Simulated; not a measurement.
Series MgMeX: binding per atom (eV) at several levels, gas phase, relaxed structures. Core potentials for I in the def2 sets, no spin–orbit coupling. Binding counts from free atoms in the multiplicity of their measured ground term, without zero-point energy. A dash marks a value that wasn't run or was left out as unsound. The structures are stationary points that may keep the symmetry of their start. Correlated methods freeze inner cores and use unrestricted references for open shells.

| species | state | geometry | PBE-D4/def2-TZVP | PBE0-D4/def2-SVP | HSE06-D4/def2-TZVP | MP2/def2-TZVP | CCSD(T)/def2-TZVPP |
| --- | --- | --- | --- | --- | --- | --- | --- |
| MgMeF (CH3FMg) | singlet | PBE-D4/def2-TZVP | 3.49 | 3.45 | 3.42 | 3.40 | 3.37 |
| MgMeI (CH3IMg) | singlet | PBE-D4/def2-TZVP | 3.09 | 3.08 | 3.07 | 3.00 | 2.99 |
| MgMeCl (CH3ClMg) | singlet | r2SCAN-D4/def2-TZVP | 3.27 | 3.26 | 3.25 | 3.18 | 3.17 |
| MgMeH (CH4Mg) | singlet | PBE-D4/def2-TZVP | 2.94 | 2.93 | 2.92 | 2.81 | 2.88 |
| MgMe(OH) (CH4MgO) | singlet | PBE0-D4/def2-TZVP | 3.46 | 3.40 | 3.39 | 3.36 | 3.35 |
| MgMe(NH2) (CH5MgN) | singlet | B3LYP-D4/def2-TZVP | 3.31 | 3.26 | – | 3.15 | 3.18 |
| MgMe(CCH) (C3H4Mg) | singlet | PBE-D4/def2-TZVP | 3.96 | 3.91 | 3.88 | 3.83 | 3.78 |
| MgMe(vinyl) (C3H6Mg) | singlet | PBE-D4/def2-SVP | 3.76 | 3.74 | – | 3.60 | 3.61 |
| MgMe(SMe) (C2H6MgS) | singlet | PBE-D4/def2-SVP | 3.49 | 3.46 | – | 3.34 | 3.36 |
| MgMe(SeMe) (C2H6MgSe) | singlet | PBE0-D4/def2-SVP | 3.43 | 3.41 | 3.39 | – | – |
| MgMeEt (C3H8Mg) | singlet | PBE-D4/def2-SVP | 3.64 | 3.63 | 3.60 | 3.49 | 3.52 |

Problem. Estimate the column for PBE0-D4/def2-TZVP.

Solution. MgMeF (CH3FMg) 3.42; MgMeI (CH3IMg) 3.06; MgMeCl (CH3ClMg) 3.24; MgMeH (CH4Mg) 2.92; MgMe(OH) (CH4MgO) 3.39; MgMe(NH2) (CH5MgN) 3.25; MgMe(CCH) (C3H4Mg) 3.88; MgMe(vinyl) (C3H6Mg) 3.71; MgMe(SMe) (C2H6MgS) 3.45; MgMe(SeMe) (C2H6MgSe) 3.39; MgMeEt (C3H8Mg) 3.60.

Cost: 122 timed runs behind this (inputs of 6 to 12 atoms) took 0.35 s to 7.7 min of wall time each (median 2.9 s), on 2 to 4 threads of various AMD EPYC, Arm Neoverse and Intel Xeon processors. For example: PBE0-D4/def2-SVP single point (11 runs), 0.35 to 3.7 s each; CCSD(T)/def2-TZVPP single point (17 runs), 8 s to 7.7 min each. Launch command of the longest: `dft run in.yaml --threads 4 --pin off --events-out ev --progress --plain --max-ram 3916MiB`. This isn't a like-for-like benchmark. The hosts were shared, so the times are rough. The program was a development build.
